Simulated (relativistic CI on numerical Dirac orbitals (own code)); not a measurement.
**Inner-shell lines of Bi⁶⁰⁺**

Calculated at this level of theory: Dirac-Coulomb-Breit CI, orbitals from a KLI potential per configuration, QED by a radiative potential, unscaled Slater integrals (own radial code, finite nucleus).

CI space (outside the closed core 2s2 2p6 3s2 3p6): 1s2 3d5, 1s 3d5 4p. Levels of other configurations are missing.

The table holds the strongest lines. The upper levels have an inner-shell vacancy. Auger decay, open to those above the ionisation limit, is not computed, and radiative decays to configurations outside the model are missing too. Absolute energies can be off by a few tenths of a per cent, so close lines can change order. LS names give the leading component, which can be well under half, for lower levels too. Brackets number the levels in order of energy.

| E (eV) | Upper | Lower | A (s⁻¹) | gA (s⁻¹) |
| --- | --- | --- | --- | --- |
| 90886.5 | 1s 3d5 4p 4H°_13/2 [46] | 1s2 3d5 2H_11/2 [4] | 1.22e+15 | 1.70e+16 |
| 90892.9 | 1s 3d5 4p 2K°_15/2 [92] | 1s2 3d5 2I_13/2 [15] | 1.22e+15 | 1.96e+16 |
| 90901.8 | 1s 3d5 4p 2I°_13/2 [216] | 1s2 3d5 2H_11/2 [30] | 1.23e+15 | 1.72e+16 |
| 91108.4 | 1s 3d5 4p 4D°_7/2 [81] | 1s2 3d5 2D_5/2 [1] | 2.61e+15 | 2.09e+16 |
| 91113.2 | 1s 3d5 4p 6P°_7/2 [154] | 1s2 3d5 6S_5/2 [2] | 2.59e+15 | 2.07e+16 |
| 91115.0 | 1s 3d5 4p 4F°_9/2 [173] | 1s2 3d5 4G_7/2 [3] | 2.04e+15 | 2.04e+16 |
| 91115.5 | 1s 3d5 4p 2G°_9/2 [205] | 1s2 3d5 2F_7/2 [8] | 2.49e+15 | 2.49e+16 |
| 91115.8 | 1s 3d5 4p 4H°_13/2 [175] | 1s2 3d5 2H_11/2 [4] | 1.70e+15 | 2.39e+16 |
| 91116.0 | 1s 3d5 4p 4G°_11/2 [188] | 1s2 3d5 2G_9/2 [6] | 1.82e+15 | 2.19e+16 |
| 91116.4 | 1s 3d5 4p 2G°_9/2 [189] | 1s2 3d5 2G_9/2 [6] | 1.88e+15 | 1.88e+16 |
| 91117.3 | 1s 3d5 4p 2H°_11/2 [179] | 1s2 3d5 2H_11/2 [4] | 1.72e+15 | 2.06e+16 |
| 91118.7 | 1s 3d5 4p 2G°_7/2 [207] | 1s2 3d5 2F_7/2 [8] | 2.17e+15 | 1.73e+16 |
| 91119.4 | 1s 3d5 4p 6P°_7/2 [255] | 1s2 3d5 6S_5/2 [11] | 2.61e+15 | 2.09e+16 |
| 91119.4 | 1s 3d5 4p 4F°_9/2 [271] | 1s2 3d5 4D_7/2 [13] | 1.94e+15 | 1.94e+16 |
| 91121.3 | 1s 3d5 4p 4G°_11/2 [274] | 1s2 3d5 4G_11/2 [12] | 1.60e+15 | 1.92e+16 |
| 91121.9 | 1s 3d5 4p 4H°_11/2 [284] | 1s2 3d5 4G_9/2 [14] | 1.84e+15 | 2.21e+16 |
| 91122.1 | 1s 3d5 4p 4H°_13/2 [278] | 1s2 3d5 4G_11/2 [12] | 2.14e+15 | 3.00e+16 |
| 91122.2 | 1s 3d5 4p 4G°_11/2 [320] | 1s2 3d5 2H_9/2 [19] | 2.35e+15 | 2.82e+16 |
| 91122.8 | 1s 3d5 4p 2K°_15/2 [291] | 1s2 3d5 2I_13/2 [15] | 2.31e+15 | 3.70e+16 |
| 91122.8 | 1s 3d5 4p 4G°_7/2 [339] | 1s2 3d5 4F_5/2 [21] | 2.08e+15 | 1.66e+16 |
| 91123.1 | 1s 3d5 4p 2I°_13/2 [294] | 1s2 3d5 2I_13/2 [15] | 2.06e+15 | 2.88e+16 |
| 91123.1 | 1s 3d5 4p 2H°_11/2 [358] | 1s2 3d5 2G_9/2 [25] | 2.39e+15 | 2.87e+16 |
| 91123.2 | 1s 3d5 4p 2H°_9/2 [323] | 1s2 3d5 2H_9/2 [19] | 2.02e+15 | 2.02e+16 |
| 91123.4 | 1s 3d5 4p 2F°_7/2 [377] | 1s2 3d5 2D_5/2 [27] | 2.54e+15 | 2.03e+16 |
| 91123.4 | 1s 3d5 4p 2G°_9/2 [349] | 1s2 3d5 2G_7/2 [23] | 2.32e+15 | 2.32e+16 |
| 91123.6 | 1s 3d5 4p 2G°_9/2 [359] | 1s2 3d5 2G_9/2 [25] | 2.02e+15 | 2.02e+16 |
| 91123.7 | 1s 3d5 4p 2F°_7/2 [360] | 1s2 3d5 2G_9/2 [25] | 2.23e+15 | 1.78e+16 |
| 91123.9 | 1s 3d5 4p 2H°_9/2 [334] | 1s2 3d5 2G_7/2 [20] | 2.12e+15 | 2.12e+16 |
| 91126.0 | 1s 3d5 4p 2G°_9/2 [396] | 1s2 3d5 2F_7/2 [29] | 2.15e+15 | 2.15e+16 |
| 91126.5 | 1s 3d5 4p 4D°_7/2 [385] | 1s2 3d5 4P_5/2 [28] | 2.58e+15 | 2.06e+16 |
| 91127.9 | 1s 3d5 4p 2H°_11/2 [403] | 1s2 3d5 2H_11/2 [30] | 1.88e+15 | 2.26e+16 |
| 91128.4 | 1s 3d5 4p 2H°_11/2 [417] | 1s2 3d5 2G_9/2 [32] | 2.15e+15 | 2.59e+16 |
| 91129.7 | 1s 3d5 4p 2I°_13/2 [406] | 1s2 3d5 2H_11/2 [30] | 1.99e+15 | 2.78e+16 |
| 91131.9 | 1s 3d5 4p 2G°_9/2 [423] | 1s2 3d5 2G_9/2 [32] | 1.99e+15 | 1.99e+16 |
| 91132.1 | 1s 3d5 4p 2H°_9/2 [435] | 1s2 3d5 2G_7/2 [34] | 2.19e+15 | 2.19e+16 |

Timing: the calculation behind this needed 0.82 s of wall time on one thread (processor not recorded).
